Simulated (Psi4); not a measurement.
CrO4, charge -2, singlet, at a GFN2-xTB geometry (such geometries of metal compounds can be far from the true shape) (a gas-phase anion, which may not be bound at this level).

Here is a job for Psi4.
```
memory 2 GB

molecule {
-2 1
Cr    0.00000000    0.00000000   -0.00000000
O     1.11911804    0.63621091   -1.00629935
O     0.74912909   -0.80537194    1.20830855
O    -0.95622851   -1.03167988   -0.83131917
O    -0.91201863    1.20084091    0.62930997
}

set {
  basis def2-svpd
}

energy('scf')
print_variables()
```

### Question
Give the number of basis functions at the level HF/def2-SVPD run with Psi4 1.11.

### Answer
126

### Question
Estimate the total energy that HF/def2-SVPD returns for this input.

### Answer
-1342.0289 Eh

A gas-phase anion may not be bound at this level; its values then depend on the basis.
